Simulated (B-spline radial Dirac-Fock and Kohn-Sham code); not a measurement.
# Form factor and incoherent scattering function of Es³⁺

System: the Es³⁺ ion, configuration [Rn] 5f8 7s2 (an excited configuration).

Level of theory: configuration-average Dirac-Fock orbitals; an atomic code on a B-spline grid. f₀ is the Fourier transform of the spherical electron density, S the Waller-Hartree incoherent function, and s = sin θ/λ.

```csv
s (Å⁻¹),f₀,S
0,96.000,0.000
0.05,94.915,1.291
0.1,92.000,4.220
0.15,87.995,7.434
0.2,83.560,10.480
0.25,79.070,13.327
0.3,74.695,15.997
0.35,70.527,18.551
0.4,66.631,21.013
0.45,63.046,23.351
0.5,59.779,25.538
0.6,54.121,29.527
0.7,49.403,33.199
0.8,45.385,36.637
0.9,41.902,39.832
1,38.844,42.801
1.1,36.129,45.561
1.2,33.687,48.105
1.4,29.413,52.489
1.6,25.751,56.031
1.8,22.621,59.013
2,20.022,61.669
2.5,15.665,67.501
3,13.306,72.393
3.5,11.631,76.262
4,10.080,79.201
5,7.414,83.290
6,5.776,86.098
```

f₀ starts at the number of electrons, 96, and has fallen to half at s ≈ 0.73 Å⁻¹. The sum of ⟨r²⟩ over the electrons is 60.63 bohr².

Values without a named source are computed, but for edge energies of neutral atoms, which are taken from tables.
